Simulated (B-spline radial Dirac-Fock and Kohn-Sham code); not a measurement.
**L-shell conversion coefficients of Np against transition energy**

These are calculated numbers from an atomic code on a B-spline grid; the model is a Dirac-Hartree-Slater potential of the neutral atom with a Latter tail (no hole, which puts coefficients of high multipoles low close above an edge), finite nucleus with surface currents. Subshells within 1 keV of threshold and pair formation are left out.

```
energy (keV)        E2       E3        E5        M1       M2        M4
          42       686    35700  1.09e+07      49.8     2800  6.73e+06
        45.3       474    23200  6.95e+06      39.8     1980  3.88e+06
          50       294    13200  3.80e+06      29.8     1260  1.90e+06
        54.7       190     7920  2.16e+06      22.9      839    998000
        64.9      83.5     3000    717000      13.8      390    297000
         100      10.8      267     40100      3.93     59.8     15200
         107      7.89      184     25400      3.23     44.9      9680
         128      3.46     69.0      7610      1.93     21.3      2990
         200     0.482     6.48       393     0.539     3.62       187
         226     0.288     3.47       178     0.382     2.28      91.0
         233     0.254     2.97       146     0.351     2.03      76.3
         251     0.187     2.05      91.0     0.284     1.54      49.9
         271     0.138     1.41      56.2     0.230     1.16      32.4
         335    0.0607    0.511      15.3     0.127    0.544      10.3
         382    0.0376    0.280      7.00    0.0887    0.345      5.21
         500    0.0151   0.0882      1.53    0.0425    0.141      1.40
         556    0.0108   0.0576     0.865    0.0319    0.100     0.854
         599   0.00866   0.0431     0.587    0.0260   0.0790     0.611
         720   0.00514   0.0219     0.235    0.0159   0.0448     0.276
         816   0.00369   0.0143     0.130    0.0113   0.0308     0.165
        1000   0.00224  0.00747    0.0533   0.00657   0.0170    0.0751
        1040   0.00204  0.00664    0.0453   0.00592   0.0152    0.0649
        1070   0.00191  0.00610    0.0403   0.00549   0.0140    0.0584
        1230   0.00139  0.00409    0.0232   0.00378  0.00950    0.0354
        2000  0.000503  0.00119   0.00439   0.00102  0.00258   0.00729
        2150  0.000435  0.00101   0.00353  0.000838  0.00214   0.00587
```

Q: How fast do they fall between 1230 and 2150 keV?

A: As powers of the energy: E2 E^-2.08, E3 E^-2.51, E5 E^-3.37, M1 E^-2.70, M2 E^-2.67, M4 E^-3.22.
